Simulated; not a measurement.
Reaction (substitution at a C–N bond): `C=CCN([SiH3])C=C` + `CCN` → `C=CNCC` + `C=CCN[SiH3]`

Computed with an electronic-structure code on PBE0-D4/def2-TZVP structures; ΔE is electronic, products minus reactants. CBS: MP2 limit from def2 TZ/QZ plus the TZ coupled-cluster correction, frozen cores. Functionals use def2-TZVPP. B3LYP here is the variant with VWN-RPA as its local correlation; programs differ in this. Each species was taken in one conformer, which may not be the lowest.

| level | ΔE (kcal/mol) | difference from CCSD(T)/CBS |
| --- | --- | --- |
| PBE-D4 | -0.1 | -1.2 |
| PBE0-D4 | 0.0 | -1.1 |
| B3LYP-D4 | 0.1 | -1.0 |
| ωB97X-V | 0.1 | -1.0 |
| ωB97M-V | 0.3 | -0.8 |
| B2PLYP | -0.5 | -1.6 |
| PBE | -1.5 | -2.6 |
| r2SCAN | -0.7 | -1.8 |
| PBE0 | -1.2 | -2.3 |
| B3LYP | -2.1 | -3.2 |
| HF/def2-TZVPP | -2.6 | -3.7 |
| SCS-MP2/def2-TZVPP | 1.2 | 0.1 |
| CCSD/def2-TZVPP | 0.8 | -0.3 |
| SCS-MP2/def2-QZVPP | 1.1 | 0.0 |
| MP2/CBS(def2) | 1.7 | 0.6 |
| CCSD/CBS(def2) | 0.5 | -0.6 |
| CCSD(T)/CBS | 1.1 | 0 |

Largest T1 diagnostic among the species: 0.012.

The D4 term adds +2.1 kcal/mol with B3LYP and +1.2 kcal/mol with PBE0; it sums over pairs of atoms, weighted by their polarisabilities, and B3LYP, whose exchange is more repulsive, gets the larger term. In def2-TZVPP, CCSD(T) changes the Hartree–Fock value by +4.0 kcal/mol (the triples alone add +0.6 kcal/mol) and MP2 changes it by +4.6 kcal/mol.

CCSD(T)/CBS has its own doubt, a few kJ/mol and more with outer-core shells, so smaller differences from it don't rank the levels.

Wall times of runs on species here (10 to 18 atoms): PBE-D4/def2-TZVPP single point (4 runs), 1.2 to 7.5 s each on 2 to 4 threads, plus one NVIDIA H100 GPU for 2 of the runs; PBE0-D4/def2-TZVP vibrational analysis (2 runs), 47 s to 4.2 min each on 2 to 4 threads. The processor was AMD EPYC 7R13 (where recorded). Some hosts and some GPUs were shared, so the times are rough. The program was a development build.
